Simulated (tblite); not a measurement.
A tight-binding relaxation on `C=[CH][Ga]1[CH2]CC[CH2]1`.

Computed with GFN2-xTB geometry optimisation, gas phase (tblite 0.8.0). Start geometry: from a force field or distance geometry. The command runs a driver script over a list of jobs; the input below is this job's line of settings and its coordinates in Å.

Command:
```bash
OMP_NUM_THREADS=1 python probes_run.py task.json out
```

Input:
```
{"job": {"kind": "relax", "xc": "GFN2-xTB", "basis": "xTB"}, "charge": 0, "multiplicity": 1}
C      3.045700    -1.403500     0.998600
C      2.057700    -0.991600     0.177800
Ga     0.400700    -0.015900     1.172900
C     -1.713100    -0.296800     1.027900
C     -2.011500     0.299900    -0.295500
C     -0.717900     0.556800    -1.030100
C      0.041700     1.531200    -0.186100
H      3.919100    -1.897500     0.604100
H      2.984900    -1.241600     2.086300
H      2.109600    -1.157300    -0.899400
H     -2.162000     0.312400     1.826800
H     -2.086400    -1.348700     1.144500
H     -2.693300    -0.327800    -0.901200
H     -2.497800     1.304200    -0.158100
H     -0.868900     0.892200    -2.069900
H     -0.172000    -0.416300    -1.035800
H      0.957700     1.941600    -0.598700
H     -0.603000     2.265000     0.330000
```

Output:
```
step      E/eV     max force
  0    -530.86805    2.216
  1    -531.03156    1.058
  2    -531.11053    0.822
  3    -531.20619    0.801
  4    -531.25608    0.735
  5    -531.29268    0.609
  6    -531.33459    0.534
  7    -531.36884    0.462
  8    -531.39408    0.473
  9    -531.41536    0.464
... (167 lines left out)
177    -532.09902    0.062
178    -532.09915    0.023
179    -532.09923    0.021
180    -532.09929    0.019
181    -532.09936    0.021
182    -532.09943    0.014
183    -532.09948    0.015
184    -532.09950    0.023
185    -532.09951    0.015
186    -532.09953    0.009
```

«max force» is the largest atomic force in eV/Å.

Problem. From which step on does the largest force stay under 0.1 eV/Å, and how much energy is left to gain from there?

Solution. From step 156 (0.075 eV/Å), 8.6 meV above the end.

Summary of the converged run: energy lowered by 28.4 kcal/mol over 186 steps; largest atomic force 0.009 eV/Å at the end.

Problem. Where do the atoms end?

Solution. 1.263 Å rms from the input after alignment:
```
atom  x, y, z in Å
C1     2.6784   -1.7818    1.5641
C2     2.5948   -0.7500    0.7315
Ga3    0.7507   -0.0618    0.1786
C4    -1.1426   -0.6593    0.7363
C5    -1.9400    0.5351    0.1942
C6    -1.4078    0.9781   -1.1837
C7     0.0620    1.4113   -1.0936
H8     3.6188   -2.2038    1.8987
H9     1.7867   -2.2576    1.9576
H10    3.5146   -0.2990    0.3593
H11   -1.3259   -0.7946    1.8059
H12   -1.4637   -1.5805    0.2366
H13   -3.0040    0.2961    0.1077
H14   -1.8421    1.3795    0.8854
H15   -2.0371    1.7867   -1.5666
H16   -1.4956    0.1305   -1.8723
H17    0.5154    1.4622   -2.0876
H18    0.1286    2.4151   -0.6580
```

Hardware: one thread, Arm Neoverse V2, no GPU, on a shared host.
Labels such as C1 count atoms from 1, the log's own numbers from 0.
